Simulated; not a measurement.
Reactions of `B[SiH](F)F`.

Program: an electronic-structure code. Geometries: PBE0-D4/def2-TZVP. ΔE: electronic, gas phase. CCSD(T)/CBS is the MP2 limit (def2-TZVPP, def2-QZVPP) plus CCSD(T) − MP2 in def2-TZVPP, frozen cores. This one scheme is used for every species. Functionals use def2-TZVPP. B3LYP here is the variant with VWN-RPA as its local correlation; programs differ in this. For Ga, Ge, Mg outer-core shells are correlated without core-valence functions, which leaves a few kJ/mol of doubt a bond. Scalar relativity is left out up to krypton. One conformer a species, not always the lowest. Close contacts that the SMILES don't draw, and that count in the energies: Cl···B 2.33 Å in `B[Si](O)([SiH3])Cl`.

```json
{"reaction": "`B[SiH](F)F` + `CC(C)[O][GeH2][F]` → `CC(C)[SiH](F)F` + `B[O][GeH2][F]`", "B3LYP-D4 (kJ/mol)": "-236", "MP2/CBS(def2) (kJ/mol)": "-247"}
{"reaction": "`B[SiH](F)F` + `[SiH3]S[SiH2]Cl` → `F[SiH](F)S[SiH3]` + `B[SiH2]Cl`", "B3LYP-D4 (kJ/mol)": "-11", "MP2/CBS(def2) (kJ/mol)": "-8"}
{"reaction": "`B[SiH](F)F` + `N[SiH2]F` → `F[SiH2]N[SiH](F)F` + BH₃", "B3LYP-D4 (kJ/mol)": "-106", "MP2/CBS(def2) (kJ/mol)": "-116"}
{"reaction": "`B[SiH](F)F` + `CO[SiH](F)S[SiH2]Cl` → `F[SiH](F)S[SiH2]Cl` + `B[SiH](F)OC`", "B3LYP-D4 (kJ/mol)": "3", "MP2/CBS(def2) (kJ/mol)": "5"}
{"reaction": "`B[SiH](F)F` + `O[SiH2][GeH3]` → `F[SiH](F)[GeH3]` + `B[SiH2]O`", "B3LYP-D4 (kJ/mol)": "0", "MP2/CBS(def2) (kJ/mol)": "4"}
{"reaction": "`B[SiH](F)F` + `[CH3][Ga]([CH3])[BH]Cl` → `B[SiH](F)BCl` + `[CH3][Ga]([CH3])[F]`", "B3LYP-D4 (kJ/mol)": "27", "MP2/CBS(def2) (kJ/mol)": "39"}
{"reaction": "`B[SiH](F)F` + `[MgH][SH]` → `B[SiH2]F` + `[F][Mg][SH]`", "B3LYP-D4 (kJ/mol)": "-32", "MP2/CBS(def2) (kJ/mol)": "-40"}
{"reaction": "`B[SiH](F)F` + `O[Si]([SiH3])([SiH3])Cl` → `F[SiH](F)[SiH3]` + `B[Si](O)([SiH3])Cl`", "B3LYP-D4 (kJ/mol)": "9", "MP2/CBS(def2) (kJ/mol)": "10"}
{"reaction": "`B[SiH](F)F` + `[F][Al]([Cl])[Cl]` → `B[Si](F)(F)F` + `[Cl][AlH][Cl]`", "B3LYP-D4 (kJ/mol)": "10", "MP2/CBS(def2) (kJ/mol)": "13"}
{"reaction": "`B[SiH](F)F` + `SC[NH][GeH3]` → `BC[NH][GeH3]` + `F[SiH](F)S`", "B3LYP-D4 (kJ/mol)": "-123", "MP2/CBS(def2) (kJ/mol)": "-131"}
```

(1) Give the CCSD(T)/CBS values in the same order. (An estimate is asked.)

Largest T1 diagnostic: 0.014, for `B[SiH](F)BCl`.

## Answers

(1) Computed: -236, -10, -109, 4, 3, 36, -35, 11, 10, -123 kJ/mol.

Wall-clock times of runs on species here (4 to 15 atoms): PBE0-D4/def2-TZVPP single point (31 runs), 0.45 to 20 s each on 2 to 4 threads, plus one NVIDIA H100 GPU for 2 of the runs; MP2/def2-QZVPP single point (26 runs), 6.5 to 38 s each on 2 to 4 threads, plus one NVIDIA H100 GPU for 4 of the runs; PBE0-D4/def2-TZVP relaxation (31 runs), 2 s to 3.3 min each on 2 to 4 threads, plus one NVIDIA H100 GPU for 4 of the runs; PBE0-D4/def2-TZVP vibrational analysis (26 runs), 3.5 s to 3.9 min each on 2 to 4 threads, plus one NVIDIA H100 GPU for 3 of the runs. They ran on various AMD EPYC, Arm Neoverse and Intel Xeon processors (where recorded). Some hosts and some GPUs were shared, and the program was a development build.
